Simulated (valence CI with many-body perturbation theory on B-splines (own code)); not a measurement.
Values are calculated unless marked as measured or tabulated.
**Fr⁴⁶⁺: magnetic and hyperfine properties of the levels**

Level of theory: valence CI with perturbative core correlation (CI+MBPT): five valence electrons over a frozen Dirac-Fock core [Kr], a basis of 7 s, 7 p, 8 d, 6 f, 4 g, 1 h functions for each j, with the one-electron correlation potential Σ1, the two-electron term Σ2, the three-electron term Σ3, Breit, model QED; selected CI, second order for the rest (own B-spline code, finite nucleus).

No measured spectrum was set against this ion. As an estimate, large intervals hold to a few tenths of a per cent, small ones and those within an open d or f shell to about a per cent. The list stops below the first excitations out of the core. Only levels of the ground parity were solved; by the run's estimate the other parity begins above the list, which can be wrong where configurations are misplaced.

A/g_I is the dipole constant over the nuclear g factor μ/I (μ in nuclear magnetons, uniformly magnetised nucleus), B/Q the quadrupole constant per barn. Both hold the static response of the core; the bare values leave it out. Large factors of s and p1/2 electrons are usually good to 5 to 10 %; those of open d and f shells near neutrality can be off by tens of per cent, and small factors of p3/2, d and f electrons come from cancelling terms and can be off by a factor of two or in sign, in half-filled shells by more. B is blank for J = 1/2, where it vanishes, and for nearly pure S terms. Energies count from the lowest level.

Levels are named by their leading jj configuration (3d3/2^4 stands for four electrons in 3d with j = 3/2), which in mixed levels can hold well under half, so a name can repeat and another be missing. Letters in brackets count levels of one name in rising energy.

| Level | E (cm⁻¹) | g | A/g_I (MHz) | A/g_I bare | B/Q (MHz/b) | B/Q bare |
| --- | --- | --- | --- | --- | --- | --- |
| (4d3/2^4 4d5/2) J=5/2 | 0 | 1.262 | 17400 | 18300 | 37000 | 35600 |
| (4d3/2^3 4d5/2^2) J=5/2 [a] | 290480 | 1.334 | 9490 | 10700 | 12700 | 12100 |
| (4d3/2^3 4d5/2^2) J=7/2 [a] | 336260 | 1.169 | 20500 | 20900 | 43200 | 41700 |
| (4d3/2^3 4d5/2^2) J=3/2 [a] | 342580 | 1.141 | 27100 | 27400 | 33200 | 32100 |
| (4d3/2^3 4d5/2^2) J=11/2 | 346000 | 1.099 | 27500 | 27600 | -3710 | -3870 |
| (4d3/2^3 4d5/2^2) J=9/2 | 364450 | 1.134 | 24300 | 24600 | 41200 | 39700 |
| (4d3/2^3 4d5/2^2) J=5/2 [b] | 378310 | 1.127 | 25300 | 25600 | -3220 | -3050 |
| (4d3/2^3 4d5/2^2) J=1/2 | 392800 | 1.754 | -16700 | -13600 |  |  |
| (4d3/2^3 4d5/2^2) J=7/2 [b] | 394590 | 1.066 | 30500 | 30400 | -47700 | -46100 |
| (4d3/2^3 4d5/2^2) J=3/2 [b] | 463360 | 0.802 | 49000 | 47800 | -44600 | -43200 |
| (4d3/2^2 4d5/2^3) J=5/2 [a] | 622180 | 1.329 | 6360 | 7480 | 2000 | 1950 |
| (4d3/2^2 4d5/2^3) J=7/2 [a] | 657470 | 1.212 | 17500 | 18100 | -1400 | -1360 |
| (4d3/2^2 4d5/2^3) J=11/2 | 663400 | 1.094 | 26700 | 26800 | 525 | 528 |
| (4d3/2^2 4d5/2^3) J=9/2 [a] | 669160 | 1.145 | 22800 | 23200 | -3370 | -3270 |
| (4d3/2^2 4d5/2^3) J=1/2 [a] | 683750 | 0.439 | 80900 | 78100 |  |  |
| (4d3/2^2 4d5/2^3) J=13/2 | 686970 | 1.071 | 28900 | 28900 | -16.6 | 1.65 |
| (4d3/2^2 4d5/2^3) J=3/2 [a] | 692150 | 1.165 | 22100 | 22500 | 534 | 487 |
| (4d3/2^2 4d5/2^3) J=5/2 [b] | 695400 | 1.020 | 32700 | 32500 | -3540 | -3400 |
| (4d3/2^2 4d5/2^3) J=9/2 [b] | 719660 | 1.105 | 26100 | 26200 | 861 | 835 |
| (4d3/2^2 4d5/2^3) J=7/2 [b] | 727410 | 0.986 | 35800 | 35500 | -1630 | -1580 |
| (4d3/2^2 4d5/2^3) J=5/2 [c] | 732860 | 1.053 | 30100 | 30000 | 3120 | 2980 |
| (4d3/2^2 4d5/2^3) J=3/2 [b] | 733970 | 0.864 | 44900 | 44000 | 2950 | 2900 |
| (4d3/2^2 4d5/2^3) J=1/2 [b] | 757800 | 1.751 | -22900 | -19900 |  |  |
| (4d3/2^2 4d5/2^3) J=7/2 [c] | 761360 | 1.032 | 32300 | 32100 | 1500 | 1440 |
| (4d3/2^2 4d5/2^3) J=9/2 [c] | 794180 | 1.104 | 26200 | 26300 | 10100 | 9810 |
| (4d3/2^2 4d5/2^3) J=3/2 [c] | 847530 | 1.183 | 20400 | 20900 | -8410 | -8180 |
| (4d3/2^2 4d5/2^3) J=5/2 [d] | 865450 | 1.181 | 20300 | 20800 | 7500 | 7280 |
| (4d3/2 4d5/2^4) J=5/2 [a] | 996790 | 1.250 | 11500 | 12200 | -15400 | -14700 |
| (4d3/2 4d5/2^4) J=7/2 [a] | 1033700 | 1.185 | 19900 | 20400 | -47500 | -46000 |
| (4d3/2 4d5/2^4) J=3/2 [a] | 1043600 | 1.010 | 29800 | 29500 | -34500 | -33300 |
| (4d3/2 4d5/2^4) J=11/2 | 1044100 | 1.075 | 28000 | 28000 | 3280 | 3470 |
| (4d3/2 4d5/2^4) J=9/2 | 1067500 | 1.118 | 24600 | 24800 | -48700 | -47100 |
| (4d3/2 4d5/2^4) J=5/2 [b] | 1084300 | 1.110 | 25200 | 25400 | 7770 | 7500 |
| (4d3/2 4d5/2^4) J=7/2 [b] | 1097000 | 1.020 | 31800 | 31500 | 53600 | 51800 |
| (4d3/2 4d5/2^4) J=1/2 | 1120100 | 1.368 | -9740 | -8520 |  |  |
| (4d3/2 4d5/2^4) J=3/2 [b] | 1185100 | 0.856 | 48000 | 47000 | 50900 | 49300 |

Cost: the run behind this took 3.9 min (wall time) on one thread of Arm Neoverse V2. The host was shared with other jobs.
